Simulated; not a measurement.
Start from `SC1=CC1` and change one atom or group to get `S[SiH2]C1=CC1`.

PBE0-D4/def2-TZVP geometries, multiplicity 1. Each molecule was computed in one conformer, which needn't be the lowest.

| property | `SC1=CC1` |
| --- | --- |
| HOMO–LUMO gap (ωB97M-V/def2-TZVPP) / eV | 10.74 |
| HOMO energy (ωB97M-V/def2-TZVPP) / eV | -8.54 |
| size of the dipole moment (ωB97M-V/def2-TZVPP) / D | 0.50 |
| LUMO energy (B3LYP/def2-TZVPP) / eV | -0.02 |
| size of the dipole moment (PBE/def2-TZVPP) / D | 0.53 |
| HOMO–LUMO gap (PBE/def2-TZVPP) / eV | 4.58 |

Task: Give the same properties after the change, and the shifts. (An estimate is asked.)

Result: The calculation gave: 
```
                                          property  `S[SiH2]C1=CC1`  shift
           HOMO–LUMO gap (ωB97M-V/def2-TZVPP) / eV            10.59  -0.15
             HOMO energy (ωB97M-V/def2-TZVPP) / eV            -9.51  -0.97
size of the dipole moment (ωB97M-V/def2-TZVPP) / D             1.62   1.12
               LUMO energy (B3LYP/def2-TZVPP) / eV            -1.13  -1.11
    size of the dipole moment (PBE/def2-TZVPP) / D             1.55   1.02
               HOMO–LUMO gap (PBE/def2-TZVPP) / eV             4.28  -0.30
```

With PBE0 the HOMO falls by 0.89 eV and the LUMO falls by 1.15 eV, so the gap narrows by about 0.26 eV. PBE moves the HOMO by -0.82 eV and ωB97M-V by -0.97 eV. Dipoles are sizes alone; their direction can turn.

B3LYP here is the variant with VWN-RPA as its local correlation; programs differ in this.

Positive LUMOs are unbound, so they and the gaps depend on the basis.

Wall-clock times of runs on species here (8 to 11 atoms): PBE0-D4/def2-TZVPP single point (2 runs), 1.1 to 2.6 s each on 2 to 4 threads; wB97M-V/def2-TZVPP single point (2 runs), 3.7 to 11 s each on 2 to 4 threads; B97M-V/def2-TZVPP single point, 9 s on 2 threads; PBE0-D4/def2-TZVP relaxation (2 runs), 14 to 20 s each on 2 to 4 threads; PBE0-D4/def2-TZVP vibrational analysis, 1.7 min on 2 threads. They ran on AMD EPYC 9R45 or Arm Neoverse V1. The hosts were shared with other jobs. The program was a development build.
